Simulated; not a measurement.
Input (CCSD(T)/aug-cc-pV(D+d)Z):
A basis named .json is the Basis Set Exchange file of that set.

Input:
```yaml
crystal:
  periodic: [false, false, false]
  atoms:
    - {symbol: Cl, position_ang: [-0.00000000, -0.00000000, -1.57411817]}
    - {symbol: H, position_ang: [0.00000000, 0.00000000, 0.00000000]}
    - {symbol: Cl, position_ang: [0.00000000, 0.00000000, 1.57411817]}
basis:
  gaussian:
    orbitals: aug-cc-pV_D+d_Z.json
total_charge: -1
magnetization: {spin_polarized: false}
correlation: {method: ccsd_t, electrons: outside_noble_gas}
output: {forces: true}
```

Output:

```
Functional definition: HF
integrals: 0.05 GiB planned
687 factors; integrals over basis functions are off by at most 1.3e-3 eV
mean field: 0.18 GiB planned
mean field evaluation 1: about -25025.4428 eV, gradient 1.1e1 eV
mean field evaluation 2: about -25025.4439 eV, gradient 1.1e1 eV
mean field evaluation 4: about -25025.8387 eV, gradient 7.1e-1 eV
mean field evaluation 8: about -25025.8422 eV, gradient 1.1e-3 eV
mean field evaluation 16: about -25025.8422 eV, gradient 5.3e-2 eV
mean field -25025.84216897 eV, -919.6827365845 hartree, gradient 3.5e-6 eV, S^2 0.000000; 0 other end points of the search recorded, 0 dependent functions left out
10 core orbitals not correlated
reference -25025.84216897 eV, -919.6827365845 hartree; 8, 8 occupied and 55, 55 virtual orbitals, 687 factors
densities: 0.19 GiB planned
second order -9.24338213 eV of doubles, -0.00000000 eV of singles
coupled cluster: 0.15 GiB planned
cycle   1  -9.75667001 eV  change   -5.1e-1 eV  update   5.6e-2
cycle   2  -9.91655058 eV  change   -1.6e-1 eV  update   1.6e-2
cycle   3  -9.94469702 eV  change   -2.8e-2 eV  update   6.5e-3
cycle   4  -9.94333579 eV  change    1.4e-3 eV  update   1.3e-3
cycle   5  -9.94273167 eV  change    6.0e-4 eV  update   3.5e-4
cycle   6  -9.94262816 eV  change    1.0e-4 eV  update   9.9e-5
cycle   7  -9.94264030 eV  change   -1.2e-5 eV  update   3.0e-5
cycle   8  -9.94264773 eV  change   -7.4e-6 eV  update   9.4e-6
perturbative correction -0.30259595 eV, -0.0111201962 hartree
the calculation of the forces begins
Total energy: -25036.08741265 eV, -920.0592423455 hartree
Atom 0 at    -0.000000    -0.000000    -1.574118 Å, force     0.000000    -0.000000     0.110208 eV/Å
Atom 1 at     0.000000     0.000000     0.000000 Å, force    -0.000000     0.000000    -0.000000 eV/Å
Atom 2 at     0.000000     0.000000     1.574118 Å, force    -0.000000    -0.000000    -0.110207 eV/Å
Dipole moment:    -0.000000    -0.000000    -0.000000 e Å
```

It need not be the lowest isomer of its formula.
